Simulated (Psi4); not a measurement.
HClO, charge +1, doublet, geometry from GFN2-xTB (a state made from the parent by changing its charge; the spin is typed, not shown lowest).

The Psi4 input:
```
memory 2 GB

molecule mol {
1 2
  O    -0.043832    1.021486    0.014691
  H    -0.966721    1.402032    0.005034
  Cl    0.077493   -0.563172   -0.007209
}

set basis 3-21g
set reference uks

energy('b3lyp')
print_variables()
```

Question: What does this run give for the total energy, nuclear repulsion energy, <S^2>, number of basis functions?

Answer: 
```json
{
  "total_energy": "-532.908136 Ha",
  "nuclear_repulsion_energy": "53.5616 Eh",
  "<S^2>": "0.752",
  "number_of_basis_functions": "24"
}
```

These values belong to the state on which the SCF converged, which isn't shown to be the lowest.
